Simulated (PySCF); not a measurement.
## A series of derivatives of CC(=O)C1CC1[SiH3]

Parent skeleton `[CH3:1][C:2](=[O:3])[CH:4]1[CH2:5][CH:6]1[SiH3:7]`; one hydrogen on atom 6 is replaced by X. Hydrogens on one atom are averaged.

Theory: NMR shieldings at PBE0/pcSseg-1/GIAO, coordinates at the GFN2-xTB level, in PySCF 2.14 (equivalent nuclei averaged, no solvent model, one conformer, non-relativistic).

References, each an isolated molecule treated in the same way: TMS for 13C (σref 186.93) and 29Si (σref 349.16) and 1H (σref 31.72); 17O (σref 336.08) against H2O.

**Question.** Give δ (ppm) for X = C2H5, OCHO, ethynyl, CH2CN, CH2SiH3, CH3, CHCl2, isopropenyl, SSiH3.

**Answer.** 
```csv
X,SMILES,C1,C2,O3,C4,C5,C6,Si7,H(C1),H(C4)
C2H5,CC[C@@]1([SiH3])C[C@H]1C(C)=O,35.7,210.7,643.0,30.1,26.4,23.4,-53.4,2.42,1.74
OCHO,CC(=O)[C@@H]1C[C@]1([SiH3])OC=O,36.0,205.1,659.3,33.8,21.5,56.7,-74.4,2.38,1.96
ethynyl,C#C[C@@]1([SiH3])C[C@@H]1C(C)=O,33.1,216.7,599.9,37.5,33.6,10.1,-57.0,2.43,2.18
CH2CN,CC(=O)[C@@H]1C[C@]1([SiH3])CC#N,36.3,212.3,639.4,30.3,24.0,17.9,-55.4,2.59,2.00
CH2SiH3,CC(=O)[C@@H]1C[C@@]1([SiH3])C[SiH3],32.6,217.7,591.1,35.6,37.3,19.7,-60.8,2.40,1.62
CH3,CC(=O)[C@@H]1C[C@]1(C)[SiH3],32.7,217.4,592.2,36.2,32.7,16.7,-61.3,2.35,1.57
CHCl2,CC(=O)[C@@H]1C[C@]1([SiH3])C(Cl)Cl,36.3,211.9,633.9,36.5,24.4,32.9,-59.0,2.44,2.17
isopropenyl,C=C(C)[C@@]1([SiH3])C[C@H]1C(C)=O,36.1,209.2,657.6,33.7,21.3,29.4,-52.3,2.30,2.12
SSiH3,CC(=O)[C@@H]1C[C@]1([SiH3])S[SiH3],35.4,209.3,652.8,31.8,24.6,25.4,-53.2,2.36,2.06
```

**Question.** Which position responds most, and to which substituents?

**Answer.** O3: from 591.1 ppm with CH2SiH3 to 659.3 ppm with OCHO.

Unscaled 17O shifts of doubly bonded oxygen tend to come out too high, by tens of ppm or more. Experimental scales use liquid or dissolved standards, which lie at an offset from isolated H2O (liquid H2O: subtract about 36 ppm).

Timing: 9 timed runs behind this (PBE0/pcSseg-1 NMR shielding; inputs of 19 to 24 atoms) needed 65 s to 2.4 min of wall time each (median 1.7 min), on one thread of various Arm Neoverse and Intel Xeon processors. The hosts were shared, so the times are rough.
